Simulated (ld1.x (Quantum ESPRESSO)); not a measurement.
## LDA (PZ) RRKJ dataset for uranium, scalar-relativistic all-electron reference.

Input for ld1.x (Quantum ESPRESSO) 7.5:

```
&input
   title='U', zed=92., rel=1, dft='PZ', iswitch=3,
   config='[Rn] 5f2 6d2 7s2 7p0',
   nld=4, rlderiv=3.10, eminld=-6.0, emaxld=5.0, deld=0.02
 /
 &inputp
   pseudotype=2, tm=.false., lloc=0,
   nlcc=.false.,
   file_pseudopw='U.UPF', file_wfcaegen='ae.wfc', file_wfcncgen='nc.wfc', file_beta='beta', file_chi='chi'
 /
4
6P  2  1   6.00   0.00  2.85  2.85  0.0
6D  3  2   2.00   0.00  2.80  2.80  0.0
5F  4  3   2.00   0.00  1.85  1.85  0.0
6S  1  0   2.00   0.00  2.15  2.15  0.0
 &test
   configts(1)='5f2 6s2 6p6 6d2 7s2 7p0'
 /
```

Command:

```bash
ld1.x < U.in > U.out
```

Resulting log (shortened: banner, matrices, multipoles, cross overlaps and the repeated all-electron block are left out):

```
Program LD1 v.7.5
     --------------------------- All-electron run ----------------------------

     U
     scalar relativistic calculation

     atomic number is 92.00
     dft =PZ   lsd =0 sic =0 latt =0  beta=0.20 tr2=1.0E-14
     Exchange-correlation= PZ
                           (   1   1   0   0   0   0   0)
     mesh =1291 r(mesh) =  99.80432 a.u. xmin = -7.00 dx = 0.01250
     1 Ry =  13.60569312 eV, c = 137.03599908

     n l     nl                  e(Ry)          e(Ha)          e(eV)
     1 0     1S 1( 2.00)     -8527.9654     -4263.9827   -116028.8805
     2 0     2S 1( 2.00)     -1594.8737      -797.4368    -21699.3620
     2 1     2P 1( 6.00)     -1324.6653      -662.3326    -18022.9889
     3 0     3S 1( 2.00)      -402.9227      -201.4613     -5482.0420
     3 1     3P 1( 6.00)      -327.9658      -163.9829     -4462.2018
     4 0     4S 1( 2.00)      -102.8731       -51.4366     -1399.6599
     4 1     4P 1( 6.00)       -78.3968       -39.1984     -1066.6426
     3 2     3D 1(10.00)      -263.0720      -131.5360     -3579.2767
     5 0     5S 1( 2.00)       -23.1544       -11.5772      -315.0322
     5 1     5P 1( 6.00)       -15.5602        -7.7801      -211.7067
     4 2     4D 1(10.00)       -53.8295       -26.9148      -732.3882
     6 0     6S 1( 2.00)        -3.7402        -1.8701       -50.8887
     5 2     5D 1(10.00)        -7.5914        -3.7957      -103.2864
     4 3     4F 1(14.00)       -27.7728       -13.8864      -377.8684
     6 1     6P 1( 6.00)        -1.8702        -0.9351       -25.4458
     5 3     5F 1( 2.00)        -0.4785        -0.2392        -6.5097
     6 2     6D 1( 2.00)        -0.2385        -0.1193        -3.2454
     7 0     7S 1( 2.00)        -0.3502        -0.1751        -4.7651
     7 1     7P 1( 0.00)        -0.0964        -0.0482        -1.3114

     final scf error:  5.2E-15 reached in  38 iterations

     Etot =  -55930.062936 Ry,  -27965.031468 Ha, -760967.272654 eV

     Ekin =   65848.876166 Ry,   32924.438083 Ha,  895919.601603 eV
     Encl = -141656.127307 Ry,  -70828.063653 Ha,-1927329.797130 eV
     Eh   =   20792.757483 Ry,   10396.378742 Ha,  282899.877501 eV
     Exc  =    -915.569278 Ry,    -457.784639 Ha,  -12456.954628 eV

     normalization and overlap integrals

     s(1S/1S) =  1.000000  <r> =   0.0136  <r2> =    0.0003  r(max) =   0.0082
     s(2S/2S) =  1.000000  <r> =   0.0573  <r2> =    0.0039  r(max) =   0.0481
     s(2P/2P) =  1.000000  <r> =   0.0534  <r2> =    0.0035  r(max) =   0.0414
     s(3S/3S) =  1.000000  <r> =   0.1479  <r2> =    0.0250  r(max) =   0.1375
     s(3P/3P) =  1.000000  <r> =   0.1522  <r2> =    0.0269  r(max) =   0.1392
     s(4S/4S) =  1.000000  <r> =   0.3203  <r2> =    0.1157  r(max) =   0.3060
     s(4P/4P) =  1.000000  <r> =   0.3452  <r2> =    0.1353  r(max) =   0.3257
     s(3D/3D) =  1.000000  <r> =   0.1384  <r2> =    0.0224  r(max) =   0.1140
     s(5S/5S) =  1.000000  <r> =   0.6661  <r2> =    0.4959  r(max) =   0.6317
     s(5P/5P) =  1.000000  <r> =   0.7503  <r2> =    0.6317  r(max) =   0.7070
     s(4D/4D) =  1.000000  <r> =   0.3582  <r2> =    0.1476  r(max) =   0.3298
     s(6S/6S) =  1.000000  <r> =   1.4532  <r2> =    2.3575  r(max) =   1.3374
     s(5D/5D) =  1.000000  <r> =   0.8804  <r2> =    0.8797  r(max) =   0.7911
     s(4F/4F) =  1.000000  <r> =   0.3546  <r2> =    0.1473  r(max) =   0.2839
     s(6P/6P) =  1.000000  <r> =   1.7855  <r2> =    3.5861  r(max) =   1.5931
     s(5F/5F) =  1.000000  <r> =   1.4007  <r2> =    2.4152  r(max) =   1.0416
     s(6D/6D) =  1.000000  <r> =   3.0118  <r2> =   10.7592  r(max) =   2.3180
     s(7S/7S) =  1.000000  <r> =   3.8875  <r2> =   17.0631  r(max) =   3.3308
     s(7P/7P) =  1.000000  <r> =   5.7246  <r2> =   37.5406  r(max) =   4.7266

     ------------------------ End of All-electron run ------------------------

     --------------------- Generating NC pseudopotential ---------------------

      Generating local pot.: lloc=0, matching radius rcloc =   2.1500

      Wfc   6P  rcut= 2.867  Estimated cut-off energy=       22.60 Ry
      This function has    0 nodes for 0 < r <    2.867

      Wfc   6D  rcut= 2.796  Estimated cut-off energy=       29.68 Ry
      This function has    0 nodes for 0 < r <    2.796

      Wfc   5F  rcut= 1.828  Estimated cut-off energy=       88.99 Ry
      This function has    0 nodes for 0 < r <    1.828

     ------------------- End of pseudopotential generation -------------------

     Computing logarithmic derivative in   3.10956
     Message from routine compute phi:
     negative determinant

      ld=  -0.788772 f2ae  1.161836 faenor  0.663537
     Message from routine compute phi:
     negative determinant

      ld=  -0.125944 f2ae -0.168967 faenor  0.483415
     Computing logarithmic derivative in   3.10956
     Computing the partial wave expansion
       no projector for channel:   0
     R is outside the sphere for l=    1 j= 0.00
     R is outside the sphere for l=    2 j= 0.00
     R is outside the sphere for l=    3 j= 0.00

     ---------------------- Testing the pseudopotential ----------------------

     U
     scalar relativistic calculation

     atomic number is 92.00   valence charge is 14.00
     dft =PZ   lsd =0 sic =0 latt =0  beta=0.20 tr2=1.0E-14
     mesh =1291 r(mesh) =  99.80432 xmin = -7.00 dx = 0.01250

     n l     nl             e AE (Ry)        e PS (Ry)    De AE-PS (Ry)
     4 3     5F   1( 2.00)       -0.47845       -0.47845        0.00000
     1 0     6S   1( 2.00)       -3.74025       -3.74025        0.00000
     2 1     6P   1( 6.00)       -1.87024       -1.87024       -0.00000
     3 2     6D   1( 2.00)       -0.23853       -0.23853        0.00000
     2 0     7S   1( 2.00)       -0.35023       -0.41917        0.06894  !
     3 1     7P   1( 0.00)       -0.09638       -0.10369        0.00731  !

     eps = 2.9E-16  iter =  3

     Etot =  -55930.062936 Ry,  -27965.031468 Ha, -760967.272654 eV
     Etotps =  -104.707844 Ry,     -52.353922 Ha,   -1424.622792 eV

     Ekin =      38.511840 Ry,      19.255920 Ha,     523.980277 eV
     Encl =    -210.105806 Ry,    -105.052903 Ha,   -2858.635116 eV
     Ehrt =      87.366499 Ry,      43.683250 Ha,    1188.681776 eV
     Ecxc =     -11.792845 Ry,      -5.896422 Ha,    -160.449824 eV
     Epseu=      -8.687533 Ry,      -4.343766 Ha,    -118.199905 eV

     ---------------------- End of pseudopotential test ----------------------
```

Generation and configuration tests took about 8.1 s on one core of a shared server CPU.

Transferability test of the new file with ld1.x, input:

```
&input
   title='U', zed=92., rel=1, dft='PZ', iswitch=2,
   config='[Rn] 5f2 6d2 7s2 7p0'
 /
 &test
   file_pseudo='U.UPF', nconf=10,
   configts(1)='5f2 6s2 6p6 6d2 7s2 7p0',
   configts(2)='5f3 6s2 6p6 6d1 7s2 7p0',
   configts(3)='5f3 6s2 6p6 6d1 7s1 7p0',
   configts(4)='5f3 6s2 6p6 6d1 7s0 7p0',
   configts(5)='5f4 6s2 6p6 6d0 7s1 7p0',
   configts(6)='5f2 6s2 6p6 6d2 7s1 7p0',
   configts(7)='5f3 6s2 6p5 6d1 7s2 7p0',
   configts(8)='5f3 6s2 6p6 6d1 7s1.5 7p0',
   configts(9)='5f2 6s2 6p6 6d2 7s2 7p0', lsdts(9)=1,
   configts(10)='5f3 6s2 6p6 6d1 7s2 7p0', lsdts(10)=1
 /
```

```bash
ld1.x < U.test.in > U.test.out
```

Pseudopotential blocks of its output, shortened (energy terms left out; the distinct warnings before each block abridged to one line each):

```
     BEWARE! Errors in PS-KS equations
     Warning: n=2, l=0 expected 1 nodes, found 0
     Warning: n=2, l=1 expected 0 nodes, found 1
     ---------------------- Testing the pseudopotential ----------------------

     n l     nl             e AE (Ry)        e PS (Ry)    De AE-PS (Ry)
     4 3     5F   1( 2.00)       -0.47845       -1.56855        1.09010  !
     1 0     6S   1( 2.00)       -3.74025       -4.83233        1.09209  !
     2 1     6P   1( 6.00)       -1.87024       -2.94288        1.07265  !
     3 2     6D   1( 2.00)       -0.23853       -1.20872        0.97019  !
     2 0     7S   1( 2.00)       -0.35023       -0.00000       -0.35023  !
     3 1     7P   1( 0.00)       -0.09638       -0.08698       -0.00941  !

     eps = 7.1E-15  iter = 51

     Etot =  -55930.062936 Ry,  -27965.031468 Ha, -760967.272654 eV
     Etotps =  -102.991472 Ry,     -51.495736 Ha,   -1401.270368 eV

     ---------------------- End of pseudopotential test ----------------------

          BEWARE! Errors in PS-KS equations
     Warning: n=1, l=0 expected 0 nodes, found 1
     Warning: n=3, l=1 expected 1 nodes, found 3
     Warning: n=3, l=2 expected 0 nodes, found 1
     ---------------------- Testing the pseudopotential ----------------------

     n l     nl             e AE (Ry)        e PS (Ry)    De AE-PS (Ry)
     4 3     5F   1( 3.00)       -0.25611       -0.00125       -0.25486  !
     1 0     6S   1( 2.00)       -3.53419       -1.93802       -1.59617  !
     2 1     6P   1( 6.00)       -1.71753       -0.31731       -1.40023  !
     3 2     6D   1( 1.00)       -0.18188       -0.00001       -0.18188  !
     2 0     7S   1( 2.00)       -0.32366       -0.00000       -0.32366  !
     3 1     7P   1( 0.00)       -0.09002       -0.09002        0.00000

     eps = 1.7E-15  iter =115

     Etot =  -55930.221712 Ry,  -27965.110856 Ha, -760969.432908 eV
     Etotps =    -5.783623 Ry,      -2.891811 Ha,     -78.690198 eV
     dEtot_ae =      -0.158776 Ry
     dEtot_ps =      97.207850 Ry,   Delta E=     -97.366625 Ry

     ---------------------- End of pseudopotential test ----------------------

          ---------------------- Testing the pseudopotential ----------------------

     n l     nl             e AE (Ry)        e PS (Ry)    De AE-PS (Ry)
     4 3     5F   1( 3.00)       -0.70487       -1.12561        0.42074  !
     1 0     6S   1( 2.00)       -3.98599       -4.39678        0.41079  !
     2 1     6P   1( 6.00)       -2.16804       -2.55949        0.39145  !
     3 2     6D   1( 1.00)       -0.59521       -0.92346        0.32824  !
     2 0     7S   1( 1.00)       -0.70344       -0.04094       -0.66250  !
     3 1     7P   1( 0.00)       -0.40347       -0.52451        0.12104  !

     eps = 5.1E-15  iter = 34

     Etot =  -55929.712268 Ry,  -27964.856134 Ha, -760962.501572 eV
     Etotps =  -103.368358 Ry,     -51.684179 Ha,   -1406.398164 eV
     dEtot_ae =       0.350668 Ry
     dEtot_ps =      -0.376886 Ry,   Delta E=       0.727554 Ry

     ---------------------- End of pseudopotential test ----------------------

          ---------------------- Testing the pseudopotential ----------------------

     n l     nl             e AE (Ry)        e PS (Ry)    De AE-PS (Ry)
     4 3     5F   1( 3.00)       -1.21828       -1.33543        0.11715  !
     1 0     6S   1( 2.00)       -4.50409       -4.60676        0.10267  !
     2 1     6P   1( 6.00)       -2.68168       -2.76741        0.08573  !
     3 2     6D   1( 1.00)       -1.05927       -1.12246        0.06320  !
     2 0     7S   1( 0.00)       -1.11455       -0.50998       -0.60457  !
     3 1     7P   1( 0.00)       -0.74719       -0.79553        0.04833  !

     eps = 6.0E-15  iter = 11

     Etot =  -55928.804880 Ry,  -27964.402440 Ha, -760950.155939 eV
     Etotps =  -103.276721 Ry,     -51.638360 Ha,   -1405.151371 eV
     dEtot_ae =       1.258055 Ry
     dEtot_ps =      -0.285248 Ry,   Delta E=       1.543304 Ry

     ---------------------- End of pseudopotential test ----------------------

          BEWARE! Errors in PS-KS equations
     ---------------------- Testing the pseudopotential ----------------------

     n l     nl             e AE (Ry)        e PS (Ry)    De AE-PS (Ry)
     4 3     5F   1( 4.00)       -0.50095       -1.11702        0.61607  !
     1 0     6S   1( 2.00)       -3.78669       -4.39047        0.60378  !
     2 1     6P   1( 6.00)       -2.01522       -2.59795        0.58273  !
     3 2     6D   1( 0.00)       -0.52529       -0.68287        0.15759  !
     2 0     7S   1( 1.00)       -0.66065       -0.02625       -0.63441  !
     3 1     7P   1( 0.00)       -0.38020       -0.33913       -0.04106  !

     eps = 6.4E-15  iter = 34

     Etot =  -55929.755417 Ry,  -27964.877708 Ha, -760963.088647 eV
     Etotps =  -103.449458 Ry,     -51.724729 Ha,   -1407.501576 eV
     dEtot_ae =       0.307519 Ry
     dEtot_ps =      -0.457985 Ry,   Delta E=       0.765504 Ry

     ---------------------- End of pseudopotential test ----------------------

          ---------------------- Testing the pseudopotential ----------------------

     n l     nl             e AE (Ry)        e PS (Ry)    De AE-PS (Ry)
     4 3     5F   1( 2.00)       -0.93881       -1.36175        0.42294  !
     1 0     6S   1( 2.00)       -4.20191       -4.62578        0.42387  !
     2 1     6P   1( 6.00)       -2.33036       -2.73836        0.40800  !
     3 2     6D   1( 2.00)       -0.66796       -1.01164        0.34368  !
     2 0     7S   1( 1.00)       -0.74321       -0.05479       -0.68841  !
     3 1     7P   1( 0.00)       -0.42331       -0.55030        0.12699  !

     eps = 6.0E-15  iter = 31

     Etot =  -55929.520176 Ry,  -27964.760088 Ha, -760959.888029 eV
     Etotps =  -103.096324 Ry,     -51.548162 Ha,   -1402.696941 eV
     dEtot_ae =       0.542760 Ry
     dEtot_ps =      -0.104851 Ry,   Delta E=       0.647611 Ry

     ---------------------- End of pseudopotential test ----------------------

          BEWARE! Errors in PS-KS equations
     ---------------------- Testing the pseudopotential ----------------------

     n l     nl             e AE (Ry)        e PS (Ry)    De AE-PS (Ry)
     4 3     5F   1( 3.00)       -0.95521       -0.00002       -0.95519  !
     1 0     6S   1( 2.00)       -4.24121       -0.09806       -4.14315  !
     2 1     6P   1( 5.00)       -2.38792       -0.02322       -2.36470  !
     3 2     6D   1( 1.00)       -0.72551       -0.00003       -0.72549  !
     2 0     7S   1( 2.00)       -0.78537       -0.00000       -0.78537  !
     3 1     7P   1( 0.00)       -0.45101       -0.45101        0.00000

     eps = 3.5E-15  iter = 76

     Etot =  -55928.181371 Ry,  -27964.090686 Ha, -760941.672666 eV
     Etotps =    -4.317761 Ry,      -2.158881 Ha,     -58.746138 eV
     dEtot_ae =       1.881564 Ry
     dEtot_ps =      98.673711 Ry,   Delta E=     -96.792146 Ry

     ---------------------- End of pseudopotential test ----------------------

          BEWARE! Errors in PS-KS equations
     ---------------------- Testing the pseudopotential ----------------------

     n l     nl             e AE (Ry)        e PS (Ry)    De AE-PS (Ry)
     4 3     5F   1( 3.00)       -0.47101       -1.33543        0.86442  !
     1 0     6S   1( 2.00)       -3.75039       -4.60676        0.85637  !
     2 1     6P   1( 6.00)       -1.93344       -2.76741        0.83397  !
     3 2     6D   1( 1.00)       -0.38065       -1.12246        0.74181  !
     2 0     7S   1( 1.50)       -0.50783       -0.02606       -0.48177  !
     3 1     7P   1( 0.00)       -0.24036       -0.20563       -0.03472  !

     eps = 9.2E-15  iter = 27

     Etot =  -55930.014516 Ry,  -27965.007258 Ha, -760966.613863 eV
     Etotps =  -103.315805 Ry,     -51.657902 Ha,   -1405.683133 eV
     dEtot_ae =       0.048420 Ry
     dEtot_ps =      -0.324332 Ry,   Delta E=       0.372753 Ry

     ---------------------- End of pseudopotential test ----------------------

          BEWARE! Errors in PS-KS equations
     ---------------------- Testing the pseudopotential ----------------------

     n l     nl             e AE (Ry)        e PS (Ry)    De AE-PS (Ry)
     4 3     5F   1( 2.00)       -0.51289       -1.64888        1.13598  !
     1 0     6S   1( 1.00)       -3.77635       -4.90395        1.12760  !
     2 1     6P   1( 3.00)       -1.90649       -3.00515        1.09866  !
     3 2     6D   1( 2.00)       -0.26707       -1.25121        0.98414  !
     2 0     7S   1( 1.00)       -0.37026       -0.00064       -0.36962  !
     3 1     7P   1( 0.00)       -0.10484       -0.08831       -0.01653  !
     4 3     5F   2( 0.00)       -0.41695       -0.41695        0.00000
     1 0     6S   2( 1.00)       -3.67625       -4.71498        1.03874  !
     2 1     6P   2( 3.00)       -1.80716       -2.84164        1.03449  !
     3 2     6D   2( 0.00)       -0.19167       -0.19167        0.00000
     2 0     7S   2( 1.00)       -0.31777       -0.00032       -0.31745  !
     3 1     7P   2( 0.00)       -0.08267       -0.08384        0.00117

     eps = 6.6E-15  iter = 42

     Etot =  -55930.148377 Ry,  -27965.074189 Ha, -760968.435142 eV
     Etotps =  -103.151997 Ry,     -51.575999 Ha,   -1403.454422 eV
     dEtot_ae =      -0.085441 Ry
     dEtot_ps =      -0.160525 Ry,   Delta E=       0.075084 Ry

     ---------------------- End of pseudopotential test ----------------------

          BEWARE! Errors in PS-KS equations
     ---------------------- Testing the pseudopotential ----------------------

     n l     nl             e AE (Ry)        e PS (Ry)    De AE-PS (Ry)
     4 3     5F   1( 3.00)       -0.29685       -1.42746        1.13060  !
     1 0     6S   1( 1.00)       -3.57760       -4.68848        1.11088  !
     2 1     6P   1( 3.00)       -1.75566       -2.83183        1.07617  !
     3 2     6D   1( 1.00)       -0.20382       -1.15607        0.95225  !
     2 0     7S   1( 1.00)       -0.33827       -0.00013       -0.33814  !
     3 1     7P   1( 0.00)       -0.09595       -0.08479       -0.01116  !
     4 3     5F   2( 0.00)       -0.18488       -0.18488        0.00000
     1 0     6S   2( 1.00)       -3.45919       -4.46285        1.00366  !
     2 1     6P   2( 3.00)       -1.65225       -2.65679        1.00454  !
     3 2     6D   2( 0.00)       -0.14638       -0.14638        0.00000
     2 0     7S   2( 1.00)       -0.29998       -0.00010       -0.29988  !
     3 1     7P   2( 0.00)       -0.08023       -0.08054        0.00031

     eps = 4.1E-15  iter = 41

     Etot =  -55930.320094 Ry,  -27965.160047 Ha, -760970.771469 eV
     Etotps =  -103.485371 Ry,     -51.742686 Ha,   -1407.990202 eV
     dEtot_ae =      -0.257158 Ry
     dEtot_ps =      -0.493899 Ry,   Delta E=       0.236741 Ry

     ---------------------- End of pseudopotential test ----------------------
```
